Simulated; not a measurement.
Energy profile

The step: CH₅N ([CH3][NH2]) + MgHCl ([MgH][Cl]) → CH₄ClMgN ([CH3][NH][Mg][Cl]) + H₂; bonds formed: H2–H4; dative contacts that become bonds: Mg1–N5; bonds broken: Mg1–H2, H4–N5 (atoms numbered as in the saddle structure below).

```tsv
atom	x (Å)	y (Å)	z (Å)
Mg1	-0.8546	-0.2545	-1.4393
H2	1.0696	-0.3714	-1.7520
Cl3	-2.5495	-0.9459	-2.6413
H4	0.9125	0.1317	-0.9626
N5	0.0205	0.6341	0.1018
C6	0.2856	-0.0512	1.3563
H7	0.0166	1.6368	0.2447
H8	0.5139	-1.1066	1.1594
H9	1.1506	0.3638	1.8851
H10	-0.5652	-0.0367	2.0479
```

Electronic energies by CCSD(T) at an estimated basis limit (MP2 extrapolated from triple and quadruple zeta, plus CCSD(T) − MP2 in triple zeta), on PBE0-D4/def2-TZVP structures; CH6ClMgN, closed shell; no counterpoise correction. Program: an electronic-structure code. Basis: def2-TZVPP and def2-QZVPP. Cores are frozen in the correlated methods. The outer core shell of Li, Na, Mg and K is correlated. The def2 sets are not built for correlating such inner shells, so the correlated values are less sure here. Extrapolation: Hartree–Fock as exp(−7.88 √X), correlation as X^−2.97.

Q: Give the profile in kJ/mol, counted from the separated reactants. (To be estimated.)

A: Computed:
| point | kJ/mol |
| --- | --- |
| separated: MgHCl (linked as [MgH][Cl]; Mg1, H2, Cl3; singlet) + CH5N (linked as [CH3][NH2]; H4, N5, C6, H7, H8, H9, H10; singlet) | 0.0 |
| start structure | -113.9 |
| saddle | 9.6 |
| end structure | -45.0 |
| separated: CH4ClMgN (linked as [CH3][NH][Mg][Cl]; Mg1, Cl3, N5, C6, H7, H8, H9, H10; singlet) + H2 (H2, H4; singlet) | -30.1 |

The T1 diagnostic stays at or below 0.010.

For scale, one of the runs: CCSD(T)/def2-TZVPP, 220 basis functions, launched by `dft run in.yaml --threads 4 --pin off --events-out ev --progress --plain --max-ram 9574MiB`. The run took 61 s on 4 CPU threads of a Oxide Virtual Turin-like (shared host), with 3.7 GiB of host memory at its peak.
